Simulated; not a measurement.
Input:

Input:
```yaml
crystal:
  periodic: [false, false, false]
  atoms:
    - {symbol: C, position_ang: [1.36656412, -0.18415937, -0.09598662]}
    - {symbol: C, position_ang: [0.06593869, -0.00888596, -0.00463149]}
    - {symbol: F, position_ang: [-0.83029842, -0.97785241, 0.07898218]}
    - {symbol: F, position_ang: [-0.54605565, 1.16333108, 0.01769207]}
    - {symbol: H, position_ang: [2.01907743, 0.67097753, -0.15970021]}
    - {symbol: H, position_ang: [1.77309228, -1.18201362, -0.10665944]}
basis:
  gaussian:
    orbitals: aug-cc-pVDZ
magnetization: {spin_polarized: false}
correlation: {method: ccsd_t, electrons: outside_noble_gas}
output: {forces: true}
```

### Question
What final total energy does it print?

### Answer
-276.49235 Eh (CCSD(T)/aug-cc-pVDZ). The basis has 110 functions. The run takes very roughly 100 core-seconds.
